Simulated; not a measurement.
## What each rung costs, and what it gives

Saddle point of C₂H₉FSi, singlet (C₂H₇FSi (C[SiH](C)F) + H₂ → C₂H₈Si (C[SiH2]C) + HF; bonds formed: Si1–H7, F2–H6; bonds broken: Si1–F2, H6–H7), PBE0-D4/def2-TZVP structure:

Si1  (0.095, 0.214, 0.362)
F2  (1.602, -0.463, -0.766)
C3  (-0.523, -1.522, 0.595)
C4  (-0.502, 1.260, -1.052)
H5  (-0.381, 0.943, 1.588)
H6  (1.895, 0.135, 0.255)
H7  (1.625, 0.600, 1.040)
H8  (-1.562, -1.497, 0.936)
H9  (-0.448, -2.102, -0.325)
H10  (0.064, -2.030, 1.366)
H11  (-0.430, 0.729, -2.000)
H12  (0.100, 2.170, -1.127)
H13  (-1.536, 1.564, -0.872)
(Å)

Barriers are electronic and count from the start structure reached by relaxing down the imaginary mode.

Basis: as named in each row; cores frozen in the correlated methods. B3LYP uses VWN-RPA correlation. Extrapolation: Hartree–Fock as exp(−7.88 √X), correlation as X^−2.97.

Times are rough, for one single point on 4 threads of a shared host (AMD EPYC).

The estimate by CCSD(T) at an estimated basis limit (MP2 extrapolated from triple and quadruple zeta, plus CCSD(T) − MP2 in triple zeta) is 2.667 eV.

| method | basis | time (s) | barrier (eV) | method less estimate |
| --- | --- | --- | --- | --- |
| HF | STO-3G | under 1 | 4.646 | 1.980 |
| PBE-D4 | STO-3G | under 1 | 2.671 | 0.004 |
| SPW92 | def2-SVP | 1 | 1.742 | -0.925 |
| B3LYP-D4 | 6-31G | 2 | 2.516 | -0.151 |
| PBE-D4 | def2-SVP | 2 | 2.071 | -0.595 |
| PBE0-D4 | def2-SVP | 2 | 2.266 | -0.400 |
| SPW92 | def2-TZVPP | 3 | 1.865 | -0.801 |
| BLYP-D4 | def2-TZVPP | 4 | 2.456 | -0.211 |
| PBE-D4 | def2-TZVPP | 4 | 2.217 | -0.450 |
| BHLYP-D4 | def2-TZVPP | 4 | 2.809 | 0.143 |
| B3LYP-D4 | def2-TZVPP | 4 | 2.586 | -0.080 |
| wB97M-V | def2-SVP | 6 | 2.367 | -0.300 |
| r2SCAN-D4 | def2-TZVPP | 6 | 2.433 | -0.234 |
| CAM-B3LYP-D4 | def2-TZVPP | 6 | 2.604 | -0.063 |
| PBE0-D4 | def2-TZVPP | 6 | 2.417 | -0.250 |
| r2SCAN0-D4 | def2-TZVPP | 6 | 2.557 | -0.109 |
| B2PLYP | def2-TZVPP | 9 | 2.661 | -0.006 |
| RPA on PBE | def2-TZVPP | 10 | 2.670 | 0.003 |
| PBE-QIDH | def2-TZVPP | 10 | 2.595 | -0.072 |
| CCSD(T) | def2-SVP | 11 | 2.624 | -0.043 |
| wB97X-V | def2-TZVPP | 11 | 2.583 | -0.083 |
| wB97M-V | def2-TZVPP | 11 | 2.553 | -0.113 |
| B97M-V | def2-TZVPP | 12 | 2.558 | -0.109 |
| MP2 | def2-QZVPP | 61 | 2.657 | -0.009 |
| CCSD(T) | def2-TZVPP | 240 | 2.686 | 0.019 |

All methods are single points on the PBE0-D4 structures.

The T1 diagnostic stays at or below 0.012.
